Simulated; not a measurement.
Calculated with an electronic-structure code (gas phase, PBE0-D4/def2-TZVP geometries, no zero-point term in ΔE). CBS: MP2 limit from def2 TZ/QZ plus the TZ coupled-cluster correction, frozen cores. This one scheme is used for every species. Functionals use def2-TZVPP. Each species was taken in one conformer, which may not be the lowest.

Consider the hydrogenolysis of the Si–N bond: `N=C(N)[SiH2]N` + H₂ → `N=C(N)[SiH3]` + NH₃.

`N=C(N)[SiH2]N`:

```xyz
12

N     0.263    1.443   -1.136
C     0.236    0.955    0.045
N     0.347    1.776    1.127
Si    0.022   -0.907    0.358
N    -0.670   -1.586   -1.054
H     0.140    0.701   -1.821
H     0.479    1.401    2.047
H     0.606    2.736    0.966
H    -0.766   -1.076    1.615
H     1.342   -1.564    0.550
H    -1.620   -1.387   -1.321
H    -0.378   -2.493   -1.374
```

H₂:

Z-matrix (Å, degrees):
```
H
H 1 0.746
```

`N=C(N)[SiH3]`:

Z-matrix (Å, degrees):
```
Si
C 1 1.898
H 1 1.480 2 109.4
H 1 1.483 2 109.4 3 121.3
H 1 1.492 2 109.5 3 -119.9
N 2 1.368 1 118.5 3 133.2
N 2 1.276 1 114.4 3 -50.1
H 6 1.004 2 119.7 1 -17.6
H 6 1.008 2 119.4 1 -172.7
H 7 1.024 2 112.6 1 -178.3
```

NH₃:

```xyz
4

N    -0.210    0.133    0.133
H    -0.366    0.091   -0.867
H     0.678    0.598    0.276
H    -0.102   -0.821    0.457
```

Question: Is it downhill or uphill in electronic energy at CCSD(T)/CBS, and by how much? (Estimate.)

Answer: Computed: Uphill: ΔE = +39.7 kJ/mol.

Question: What do these levels give: PBE0-D4, SCS-MP2/def2-TZVPP, CCSD(T)/def2-TZVPP, HF/def2-QZVPP, HF/CBS(def2), CCSD/CBS(def2)? (Estimate.)

Answer: the program gave: PBE0-D4 37.2, SCS-MP2/def2-TZVPP 38.2, CCSD(T)/def2-TZVPP 36.1, HF/def2-QZVPP 24.6, HF/CBS(def2) 24.7, CCSD/CBS(def2) 36.5 kJ/mol.

Largest T1 diagnostic among the species: 0.014.

In def2-TZVPP, CCSD(T) changes the Hartree–Fock value by +12.3 kJ/mol (the triples alone add +3.2 kJ/mol) and MP2 changes it by +20.1 kJ/mol. The D4 term adds +8.3 kJ/mol with B3LYP and +4.6 kJ/mol with PBE0; it sums over pairs of atoms, weighted by their polarisabilities, and B3LYP, whose exchange is more repulsive, gets the larger term.

B3LYP here is the variant with VWN-RPA as its local correlation; programs differ in this.

Wall-clock times of runs on species here (2 to 12 atoms): PBE0-D4/def2-TZVPP single point (4 runs), 0.05 to 6 s each on 2 to 4 threads; CCSD(T)/def2-QZVPP single point (2 runs), 0.15 to 10 s each on 2 threads; PBE0-D4/def2-TZVP vibrational analysis (3 runs), 0.15 s to 4.4 min each on 2 threads; PBE0-D4/def2-TZVP relaxation (4 runs), 0.15 to 66 s each on 2 to 4 threads; MP2/def2-QZVPP single point (2 runs), 26 to 41 s each on 2 to 4 threads; CCSD(T)/def2-TZVPP single point (4 runs), 0.1 s to 3.1 min each on 2 to 4 threads. They ran on various AMD EPYC and Arm Neoverse processors (where recorded). Some hosts were shared, so the times are rough. The program was a development build.
